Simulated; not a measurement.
Values are calculated unless marked as measured or tabulated.
The nobelium ion No37+, 65 electrons, occupied as [Kr] 4d10 4f14 5s2 5p3. Level of theory: scalar-relativistic Kohn-Sham, r2SCAN, spin-polarised, spherical densities, finite nucleus; open shells are filled with parallel spins first (spin-orbit coupling, left out, can overturn this in heavy ions); meta-GGA in the generalised Kohn-Sham scheme; Fermi nuclear charge, rms radius 5.9 fm (estimated from 0.836 A^(1/3) + 0.57 fm) (a radial shooting solver on a logarithmic mesh with Libxc functionals).

Radial electron density D(r) = 4 pi r^2 rho(r):

```
   r/bohr * D(r) (the largest magnitude, 206, reaches the edge; | marks zero)
 0.001227 |            *
 0.001598 |                *
 0.002064 |                     *
 0.002688 |                          *
   0.0035 |                                *
 0.004521 |                                     *
 0.005886 |                                       *
 0.007665 |                                        *
 0.009901 |                                     *
  0.01289 |                                   *
  0.01679 |                                   *
  0.02169 |                                         *
  0.02824 |                                                  *
  0.03648 |                                                      *
   0.0475 |                                                 *
  0.06185 |                                          *
  0.07989 |                                              *
    0.104 |                                                     *
   0.1355 |                                            *
    0.175 |                                 *
   0.2278 |                                     *
   0.2967 |                                  *
   0.3832 |                  *
    0.499 |       *
   0.6446 |  *
   0.8394 |*
    1.093 *
    1.412 *
```

D(r) has 4 maxima, at r = 0.00680, 0.0362, 0.104, 0.251 bohr, and minima at 0.0145, 0.0644, 0.182 bohr, inside which lie 1.80, 10.68, 30.42 electrons.

The calculation behind this took 0.26 s of wall time on one thread (processor not recorded).
